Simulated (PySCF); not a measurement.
Species: C₃H₆BN.
Bonds: C1–C2, C2–C3 (triple), C3–B4, B4–N5. Hydrogens: H6, H7, H8 on C1; H9 on B4; H10, H11 on N5.

The calculation used PySCF 2.14.0, PBE0-D3(BJ)/def2-SVP geometry optimisation, gas phase.

(1) List the bond lengths and angles at this level.

## Answers

(1) 
```tsv
bond	length (Å)
C1–C2	1.452
C2≡C3	1.220
C3–B4	1.530
B4–N5	1.394
C1–H6, C1–H7, C1–H8	1.102
B4–H9	1.211
N5–H10, N5–H11	1.011
```

Bonds in one row agree within 0.01 Å and their mean is given. A selection of angles:
```tsv
angle	degrees
C2–C1–H6	110.7
H6–C1–H7	107.6
C1–C2–C3	179.7
C2–C3–B4	178.7
C3–B4–N5	121.2
C3–B4–H9	120.6
N5–B4–H9	118.2
B4–N5–H10	122.7
H10–N5–H11	114.3
```

N5 (boron-bound nitrogen) is planar (angles 123.0°, 122.7° and 114.3°, sum 360.0°, 0.00 Å off the plane of its three neighbours). The 2 C–C bonds span 1.220 Å (C2≡C3, drawn triple) to 1.452 Å (C1–C2, drawn single), a spread of 0.232 Å. The 5 heavy atoms lie in one plane (0.003 Å rms). B4 (three-coordinate boron) is planar (angles 121.2°, 120.6° and 118.2°, sum 360.0°, 0.00 Å off the plane of its three neighbours).

Stationary, but not proved a minimum.

The values belong to the conformer `[CH3:1][C:2]#[C:3][BH:4][NH2:5]`: H–N5–B4–C3 180°, H–N5–B4–C3 0°.

Run time: the PBE0-D3(BJ)/def2-SVP geometry optimisation behind this (11 atoms in its input) took 15 s of wall time on one thread of Arm Neoverse V2, with a peak memory of 0.39 GiB. The host was shared with other jobs, which can slow a run.
